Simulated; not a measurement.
An input meant for C₆H₁₀CoO₆⁺ (charge 1, singlet).

```yaml
crystal:
  periodic: [false, false, false]
  atoms:
    - {symbol: C, position_ang: [-2.012062, 1.390557, 0.860796]}
    - {symbol: C, position_ang: [-1.728164, 2.599993, 0.220176]}
    - {symbol: C, position_ang: [-0.460986, 2.904718, -0.350187]}
    - {symbol: C, position_ang: [0.540141, -2.813671, -0.607103]}
    - {symbol: C, position_ang: [0.424490, -2.596303, -1.991165]}
    - {symbol: C, position_ang: [0.325983, -1.325517, -2.603904]}
    - {symbol: Co, position_ang: [0.435307, 0.039828, -0.092268]}
    - {symbol: O, position_ang: [0.594934, -0.759373, 2.776042]}
    - {symbol: O, position_ang: [2.112662, 0.499950, 1.048693]}
    - {symbol: O, position_ang: [-1.255785, 0.353454, 0.941315]}
    - {symbol: O, position_ang: [0.532608, 2.135827, -0.440750]}
    - {symbol: O, position_ang: [0.567738, -1.914881, 0.305212]}
    - {symbol: O, position_ang: [0.321469, -0.179952, -2.045317]}
    - {symbol: H, position_ang: [0.624702, -1.545692, 2.177591]}
    - {symbol: H, position_ang: [-0.272716, -0.368870, 2.516816]}
    - {symbol: H, position_ang: [1.708963, 0.128876, 1.905504]}
    - {symbol: H, position_ang: [2.090355, 1.474611, 1.124434]}
    - {symbol: H, position_ang: [-2.998827, 1.304855, 1.377141]}
    - {symbol: H, position_ang: [-2.496262, 3.386313, 0.231715]}
    - {symbol: H, position_ang: [-0.329086, 3.951827, -0.730623]}
    - {symbol: H, position_ang: [0.617974, -3.870768, -0.258159]}
    - {symbol: H, position_ang: [0.414799, -3.478450, -2.647476]}
    - {symbol: H, position_ang: [0.241764, -1.317322, -3.718495]}
basis:
  gaussian: {orbitals: aug-cc-pVDZ, fitting: {mean_field: def2-universal-jkfit}}
total_charge: 1
hamiltonian: {xc: {name: HSE06}}
smearing: {width: 0.1}
```

```sh
$ dft run in.yaml --threads 2 --pin off --events-out ev --progress --plain --max-ram 22528MiB --backend cuda --devices 0, --max-vram 18GiB
```

It prints (some lines left out):

```
Error: YAML parse error: error: line 31 column 1: unknown field `smearing`, expected one of crystal, accuracy, basis, kpoints, hamiltonian, magnetization, projection, total_charge, correlation, batch, efield, external_charges, scf, relax, neb, saddle, md, ramp, phonons, dielectric, real_time, elastic, magnetic_configurations, gw, evaluate, workflow, output, checkpoint, execution
29 | total_charge: 1
30 | hamiltonian: {xc: {name: HSE06}}
31 | smearing: {width: 0.1}
```

In this input the input holds a key that doesn't belong there. The input was rejected before any iteration.

The calculation behind this (23 atoms in its input) lasted 0.05 s of wall time on one NVIDIA H100 GPU, with 2 threads of AMD EPYC 7R13. The host and GPU were shared, and the program was a development build.
